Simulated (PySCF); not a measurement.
Isomers of C6H9Br, one conformer each; single-point electronic energies without zero-point terms and without any empirical dispersion term.

Level: B3LYP/def2-SVPD in PySCF, non-relativistic, each on one gas-phase PBE0-D3(BJ)/def2-SVP geometry that isn't relaxed in the solvent. The solvent is an IEF-PCM continuum (van der Waals radii × 1.2). Specific hydrogen bonds and non-electrostatic terms are outside this model. Spin–orbit coupling is left out although an atom past zinc is present.

```tsv
isomer	relative energy, gas (kcal/mol)	dipole (D)
`BrC1CCCCC=1`	0.0	2.28
`C1(=C)[C@H](CCC1)Br`	5.0	2.29
`Br[C@@H]1C[C@H]2C[C@@H]1C2`	19.3	2.41
`C=C(Br)C(=C)CC`	20.4	1.88
`Br[C@H]1[C@@H]2CC[C@H]1C2`	21.0	2.27
`C[C@@H]1C=C[C@@]1(Br)C`	26.9	2.33
`C[C@]1(C[C@@H]2[C@H]1C2)Br`	32.3	2.25
`C=C1[C@@H](Br)[C@@H]1CC`	36.5	2.15
```

Problem. How do the relative energies look in chloroform (ε = 4.711)?

Solution. 
| isomer | relative energy, solvent (kcal/mol) | E(solvent) − E(gas) (kcal/mol) | dipole in solvent (D) |
| --- | --- | --- | --- |
| `BrC1CCCCC=1` | 0.0 | -1.7 | 2.86 |
| `C1(=C)[C@H](CCC1)Br` | 4.4 | -2.4 | 2.94 |
| `Br[C@@H]1C[C@H]2C[C@@H]1C2` | 19.1 | -1.9 | 3.05 |
| `C=C(Br)C(=C)CC` | 20.3 | -1.9 | 2.41 |
| `Br[C@H]1[C@@H]2CC[C@H]1C2` | 21.0 | -1.8 | 2.86 |
| `C[C@@H]1C=C[C@@]1(Br)C` | 26.5 | -2.2 | 3.03 |
| `C[C@]1(C[C@@H]2[C@H]1C2)Br` | 31.9 | -2.1 | 2.88 |
| `C=C1[C@@H](Br)[C@@H]1CC` | 36.1 | -2.2 | 2.65 |

The order is unchanged. Conformers: `[Br:1][C:2]1=[CH:3][CH2:4][CH2:5][CH2:6][CH2:7]1` with C2–C3–C4–C5 15°, C3–C4–C5–C6 -45°, C4–C5–C6–C7 61°, C5–C6–C7–C2 -44°; `[CH2:1]=[C:2]1[CH2:3][CH2:4][CH2:5][C@@H:6]1[Br:7]` with C1–C2–C3–C4 178°, C2–C3–C4–C5 -24°, C3–C4–C5–C6 37°, C4–C5–C6–Br7 80°; `[CH2:1]=[C:2]([Br:3])[C:4](=[CH2:5])[CH2:6][CH3:7]` with C1–C2–C4–C5 174°, C2–C4–C6–C7 -76°; `[CH2:1]=[C:2]1[C@@H:3]([Br:4])[C@@H:5]1[CH2:6][CH3:7]` with C3–C5–C6–C7 84°. The gains span 0.7 kcal/mol, the gas-phase energies 36.5 kcal/mol.

Cost: 16 timed runs behind this (TDDFT B3LYP/def2-SVPD; inputs of 16 atoms) needed 28 s to 2 min of wall time each (median 62 s), on one thread of various AMD EPYC, Arm Neoverse and Intel Xeon processors (where recorded). Some hosts were shared with other jobs, which can slow a run.
